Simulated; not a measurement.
Two isomers of C2H6BN: A = `BCC=N`, B = `BN=CC`.

Isolated molecules relaxed with PBE0-D4/def2-TZVP; ΔE leaves out vibrations. CBS: MP2 limit from def2 TZ/QZ plus the TZ coupled-cluster correction, frozen cores. DFT in def2-TZVPP. B3LYP here is the variant with VWN-RPA as its local correlation; programs differ in this. Each species was taken in one conformer, which may not be the lowest.

Task: Which isomer does CCSD(T)/CBS put lower? Give the gap. (Estimate.)

Result: Computed: B, by 27.6 kcal/mol.

Task: Give E(B) − E(A) in kcal/mol with BLYP-D4, CCSD/def2-TZVPP, B2PLYP, B3LYP, HF/def2-TZVPP, B3LYP-D4, ωB97M-V. (Best estimate.)

Result: The calculation gave: BLYP-D4 -32.5, CCSD/def2-TZVPP -27.1, B2PLYP -30.0, B3LYP -31.4, HF/def2-TZVPP -25.2, B3LYP-D4 -31.2, ωB97M-V -28.4. None reverses the order clearly.

Task: Does the order hold for the free energy at 298.15 K (harmonic terms from PBE0-D4)? (Estimate.)

Result: Computed: Yes: G(B) − G(A) = -27.1 kcal/mol, for one conformer each.

Largest T1 diagnostic: 0.015.

From PBE to PBE0 (25 % exact exchange), in def2-TZVPP and without D4, E(B) − E(A) moves by +2.0 kcal/mol. Leaving LDA and LC-ωPBE aside and taking each functional with its dispersion term where it has one, the values, not all of them listed here, spread over 4.9 kcal/mol, from BLYP-D4 to ωB97X-V. LDA lies −2.9 kcal/mol from PBE without D4.

Wall-clock times of runs on species here (10 atoms): BLYP-D4/def2-TZVPP single point (2 runs), 1.8 to 2.4 s each; B3LYP-D4/def2-TZVPP single point (2 runs), 3.6 to 5.5 s each; wB97M-V/def2-TZVPP single point (2 runs), 9 to 13 s each; PBE0-D4/def2-TZVP vibrational analysis (2 runs), 1.7 to 2.1 min each. They ran on 2 threads of Arm Neoverse V1 or Arm Neoverse V2. The hosts were shared, so the times are rough. The program was a development build.
